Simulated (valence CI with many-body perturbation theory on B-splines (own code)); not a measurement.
Values are calculated unless marked as measured or tabulated.
## From CI to CI+MBPT in Rf70+

Method: valence CI with perturbative core correlation (CI+MBPT): six valence electrons over a frozen Dirac-Fock core [Ar] 3d10, radial functions for each j: 9 s, 9 p, 8 d, 6 f, 3 g, 1 h, with the one-electron correlation potential Σ1, the two-electron term Σ2, the three-electron term Σ3, Breit, model QED; selected CI, second order for the rest, scaled by the run's own slope (own B-spline code, finite nucleus).

No measured spectrum was set against this ion. As an estimate, large intervals hold to a few tenths of a per cent, small ones and those within an open d or f shell to about a per cent. Among the levels kept, up to 680 cm⁻¹ of a level comes from second order outside the variational space, and about a tenth of that is noise between levels of different J, which matters for small intervals.

Each rung adds one term. CI alone is the Dirac-Coulomb CI over the frozen core; QED comes last and gives the full result, which names the levels. Energies are above (4s^2 4p1/2^2 4p3/2^2) J=2 on the same rung, in eV.

Levels are named by their leading jj configuration (3d3/2^4 stands for four electrons in 3d with j = 3/2), which in mixed levels can hold well under half, so a name can repeat and another be missing.

| Level | CI alone |
| --- | --- |
| (4s^2 4p1/2^2 4p3/2^2) J=0 | 14.46 |
| (4s^2 4p1/2^2 4p3/2 4d3/2) J=2 | 268.77 |
| (4s^2 4p1/2^2 4p3/2 4d3/2) J=0 | 273.53 |
| (4s^2 4p1/2^2 4p3/2 4d3/2) J=1 | 275.40 |
| (4s^2 4p1/2^2 4p3/2 4d3/2) J=3 | 275.85 |
| (4s^2 4p1/2^2 4p3/2 4d5/2) J=4 | 389.21 |
| (4s^2 4p1/2^2 4p3/2 4d5/2) J=2 | 397.33 |
| (4s^2 4p1/2^2 4p3/2 4d5/2) J=3 | 413.90 |
| (4s^2 4p1/2^2 4p3/2 4d5/2) J=1 | 420.07 |
| (4s^2 4p1/2^2 4d3/2^2) J=2 | 542.98 |
| (4s^2 4p1/2^2 4d3/2^2) J=0 | 558.34 |
| (4s^2 4p1/2 4p3/2^3) J=1 | 610.76 |
| (4s^2 4p1/2 4p3/2^3) J=2 | 617.23 |
| (4s^2 4p1/2^2 4d3/2 4d5/2) J=3 | 668.60 |
| (4s^2 4p1/2^2 4d3/2 4d5/2) J=4 | 671.66 |
| (4s^2 4p1/2^2 4d3/2 4d5/2) J=2 | 675.64 |

(1) What do these energies become with core correlation, Breit and QED?

(2) How does the ionisation energy move along the ladder, and which term matters most?

Answers

(1) (4s^2 4p1/2^2 4p3/2^2) J=0 14.47 (+0.011); (4s^2 4p1/2^2 4p3/2 4d3/2) J=2 266.34 (-2.428); (4s^2 4p1/2^2 4p3/2 4d3/2) J=0 271.34 (-2.192); (4s^2 4p1/2^2 4p3/2 4d3/2) J=1 272.86 (-2.544); (4s^2 4p1/2^2 4p3/2 4d3/2) J=3 273.18 (-2.672); (4s^2 4p1/2^2 4p3/2 4d5/2) J=4 385.22 (-3.988); (4s^2 4p1/2^2 4p3/2 4d5/2) J=2 393.09 (-4.236); (4s^2 4p1/2^2 4p3/2 4d5/2) J=3 408.93 (-4.974); (4s^2 4p1/2^2 4p3/2 4d5/2) J=1 415.55 (-4.522); (4s^2 4p1/2^2 4d3/2^2) J=2 538.04 (-4.937); (4s^2 4p1/2^2 4d3/2^2) J=0 553.50 (-4.833); (4s^2 4p1/2 4p3/2^3) J=1 605.91 (-4.845); (4s^2 4p1/2 4p3/2^3) J=2 612.14 (-5.097); (4s^2 4p1/2^2 4d3/2 4d5/2) J=3 661.97 (-6.621); (4s^2 4p1/2^2 4d3/2 4d5/2) J=4 665.16 (-6.500); (4s^2 4p1/2^2 4d3/2 4d5/2) J=2 668.86 (-6.773).

(2) CI alone 5311.2, + Σ1 5312.9, + Σ2 5313.8, + Σ3 5313.1, + Breit 5307.8, + QED 5306.8 eV. The largest step is Breit, -5.3 eV. NIST lists 5300 ± 60 eV (theoretical).

The calculation behind this took 9.8 min on one thread of Intel Xeon at 2.3 GHz. The host was shared with other jobs.
